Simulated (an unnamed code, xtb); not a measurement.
One start, two levels: [Cl4HSi2]+ (intended: bonds 4 Cl–Si, 1 H–Si, 1 Si–Si), bond Si2-Cl3 stretched by 0.5 A.

```xyz
7

Cl     1.7348     1.0859    -2.0308
Si     0.1657     0.9031    -0.8670
Cl    -1.5267     2.6775    -1.0854
Si    -0.0320    -0.9463     0.6780
Cl     1.3193    -0.6749     2.1085
Cl    -1.9053    -0.9295     1.3473
H      0.2440    -2.1156    -0.1507
```
Charge +1, spin multiplicity 1.

With GFN2-xTB as run in xtb 6.7.1 the first stationary point (very flat minimum (lowest mode 2 cm⁻¹; its symmetry is not resolved)) lies 1.05 eV below the start; the intended bonds are there; point group C1.

### Question
What does PBE0/def2-TZVP, restricted as run in the unnamed code give from the same start?

### Answer
The same connectivity: the first stationary point (very flat minimum (lowest mode 6 cm⁻¹; its symmetry is not resolved)) lies 1.50 eV below the start; the intended bonds are there; point group C1.
Bonds (Å): Cl1–Si2 1.974, Si2–Cl3 1.972, Si2–Si4 2.400, Si4–Cl5 2.009, Si4–Cl6 2.002, Si4–H7 1.471; angles (°): Cl1–Si2–Cl3 115.3, Cl1–Si2–Si4 123.5, Cl3–Si2–Si4 121.0, Si2–Si4–Cl5 100.7, Si2–Si4–Cl6 104.3, Si2–Si4–H7 107.1, Cl5–Si4–Cl6 115.0, Cl5–Si4–H7 113.7, Cl6–Si4–H7 114.2.  Bonds are judged by distance (1.2 times the sum of covalent radii, 1.32 for bridging hydrogen, 1.5 where pieces are held stiffly; atoms across a flat four-ring of two O, N, S or halogen bridges, and doubly bridged s-block atoms, are not joined).
